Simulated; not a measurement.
Reaction (redistribution): `C[SiH](O)O[SiH3]` + `[CH3][Ga]([Cl])[Cl]` → `[SiH3][Ga]([Cl])[Cl]` + `CO[SiH](C)O`

Isolated molecules relaxed with PBE0-D4/def2-TZVP; ΔE leaves out vibrations. CCSD(T)/CBS is the MP2 limit (def2-TZVPP, def2-QZVPP) plus CCSD(T) − MP2 in def2-TZVPP, frozen cores. For Ga outer-core shells are correlated without core-valence functions, which leaves a few kJ/mol of doubt a bond. Scalar relativity is left out up to krypton. One conformer a species, not always the lowest.

```csv
species,MP2/def2-TZVPP energy (Eh)
`C[SiH](O)O[SiH3]`,-771.29570
`[CH3][Ga]([Cl])[Cl]`,-2882.81103
`[SiH3][Ga]([Cl])[Cl]`,-3133.80998
`CO[SiH](C)O`,-520.22392
```

Problem. Work out ΔE.

Solution. ΔE = (-3133.80998) + (-520.22392) − (-771.29570) − (-2882.81103) = 0.07283 Eh = +45.7 kcal/mol. CCSD(T)/CBS gives +43.3 kcal/mol.

Largest T1 diagnostic among the species: 0.012.

From PBE to PBE0 (25 % exact exchange), in def2-TZVPP and without D4, ΔE moves by +2.5 kcal/mol.

Wall times of runs on species here: PBE0-D4/def2-TZVP vibrational analysis (2 runs), 37 to 87 s each. They ran on 2 to 4 threads of AMD EPYC 7R13 or Arm Neoverse V1, plus one NVIDIA H100 GPU for one of the runs. Shared hosts and GPUs; development build.
